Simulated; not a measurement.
C₄NiO₄, singlet, at a GFN2-xTB geometry (such geometries of metal compounds can be far from the true shape); the program with HF/STO-3G.

This input is right and runs as meant.

The input:
Input:
```yaml
crystal:
  periodic: [false, false, false]
  atoms:
    - {symbol: Ni, position_ang: [-0.00003582, -0.00773716, 0.01960940]}
    - {symbol: O, position_ang: [1.93923716, 1.49032821, -1.61885180]}
    - {symbol: C, position_ang: [1.19284818, 0.91499975, -0.99111156]}
    - {symbol: O, position_ang: [1.44317332, -1.42618256, 2.16326098]}
    - {symbol: C, position_ang: [0.88547197, -0.88079153, 1.34248493]}
    - {symbol: O, position_ang: [-1.42199832, -1.96263108, -1.66803699]}
    - {symbol: C, position_ang: [-0.87547925, -1.21207300, -1.01987292]}
    - {symbol: O, position_ang: [-1.94751852, 1.86910439, 1.19287458]}
    - {symbol: C, position_ang: [-1.19927282, 1.14744715, 0.74402434]}
basis:
  gaussian:
    orbitals: STO-3G
hamiltonian:
  xc: hf
```

It converges to -1934.81693 Eh.

Edit:
```diff
   atoms:
-    - {symbol: Ni, position_ang: [-0.00003582, -0.00773716, 0.01960940]}
+    - {symbol: Ni, position: [-0.00003582, -0.00773716, 0.01960940]}
```

What happens when this is run?

position was typed without its unit. The program stops before any SCF cycle: `Error: invalid value for 'crystal.atoms': an atom of a molecule in open space has symbol and position_ang alone`.

Edit:
```diff
   xc: hf
+accuracy: tight
```

Predict the outcome of the edited job.

accuracy has a value that isn't offered. The program stops before any SCF cycle: `Error: YAML parse error: error: line 18 column 1: unknown variant 'tight', expected one of low, medium, high`.

Edit:
Input:
```diff
   gaussian:
-    orbitals: STO-3G
+  orbitals: STO-3G
 hamiltonian:
```

What happens when this is run?

The block under gaussian lost its indent. The program stops before any SCF cycle: `Error: YAML parse error: error: line 14 column 11: 'gaussian:' is empty; name the basis at 'orbitals', or remove the key`.

Edit:
```diff
   xc: hf
+magnetization: {spin_polarized: true, initial_magnetization: 1}
```

Predict the outcome of the edited job.

initial_magnetization was given the multiplicity, not the unpaired electrons. The program stops before any SCF cycle: `Error: a molecule whose nuclei and cores have a total charge of 84 cannot have a net charge of 0 together with 1 unpaired electrons`.
